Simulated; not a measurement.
The numbers below are computed, except where a source is named.
The silicon ion Si3+, configuration [Ne] 3s0.5 3p0.5 (fractional occupations, a model configuration).

Code: a radial shooting solver on a logarithmic mesh with Libxc functionals. Model: scalar-relativistic Kohn-Sham, PBE, spin-polarised, spherical densities, point nucleus; open shells are filled with parallel spins first.

Energy parts (eV):
total: -7825.297
kinetic: 7846.546
electron-nucleus: -18281.948
Hartree: 3148.877
exchange-correlation: -538.771

Orbitals (lengths in bohr, moments of r in powers of bohr; <r^-3> diverges for s and p1/2; r(max) is where P^2 peaks):
orbital  occ.  eigenvalue (eV)  <r^-3>   r(max)    <r^2>
1s up       1        -1824.241       -  0.07260  0.01667
1s down     1        -1824.081       -  0.07261  0.01667
2s up       1        -176.5875       -   0.4538   0.3829
2s down     1        -176.3021       -   0.4539   0.3818
2p up       3        -132.7244   48.69   0.3869   0.3597
2p down     3        -132.4142   48.78   0.3870   0.3579
3s up     0.5         -40.6744       -    1.632    3.854
3p up     0.5         -31.9157   4.945    1.789    4.774

The highest occupied level is 3p up at -31.916 eV. The density falls to 0.001 e/bohr^3 at r = 3.13 bohr.

Timing: the run behind this took 0.15 s of wall time on one thread (processor not recorded).
